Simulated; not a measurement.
The same substitution along the group B, Al, Ga, In.

Isolated molecules relaxed with PBE0-D4/def2-TZVP; ΔE leaves out vibrations. CCSD(T)/CBS adds triple-zeta CCSD(T) − MP2 to the extrapolated MP2 energy (def2 sets, frozen cores). This one scheme is used for every species. DFT in def2-TZVPP. Elements past krypton have def2 core potentials. For Ga, In outer-core shells are correlated without core-valence functions, which leaves a few kJ/mol of doubt a bond. Scalar relativity is left out up to krypton. One conformer a species, not always the lowest.

```tsv
reaction	CCSD(T)/CBS(def2) (eV)
`CB(N)N` + `O[SiH](Cl)Cl` → `CO[SiH](Cl)Cl` + `NBN`	0.95
`[CH3][Al]([NH2])[NH2]` + `O[SiH](Cl)Cl` → `CO[SiH](Cl)Cl` + `[NH2][AlH][NH2]`	0.98
`[CH3][Ga]([NH2])[NH2]` + `O[SiH](Cl)Cl` → `CO[SiH](Cl)Cl` + `[NH2][GaH][NH2]`	0.92
`[CH3][In]([NH2])[NH2]` + `O[SiH](Cl)Cl` → `CO[SiH](Cl)Cl` + `[NH2][InH][NH2]`	?
```

(1) Fill in the missing values. (An estimate is asked.)

Largest T1 diagnostic: 0.015, for `[NH2][InH][NH2]`.

Results:

(1) Computed: `[CH3][In]([NH2])[NH2]` + `O[SiH](Cl)Cl` → `CO[SiH](Cl)Cl` + `[NH2][InH][NH2]`: +0.82 eV.

Wall times of runs on species here (6 to 11 atoms): PBE0-D4/def2-TZVPP single point (10 runs), 1.1 to 8.5 s each; PBE0-D4/def2-TZVP vibrational analysis (9 runs), 34 s to 3.9 min each. They ran on 2 to 4 threads of various AMD EPYC, Arm Neoverse and Intel Xeon processors (where recorded). Some hosts were shared with other jobs. The program was a development build.
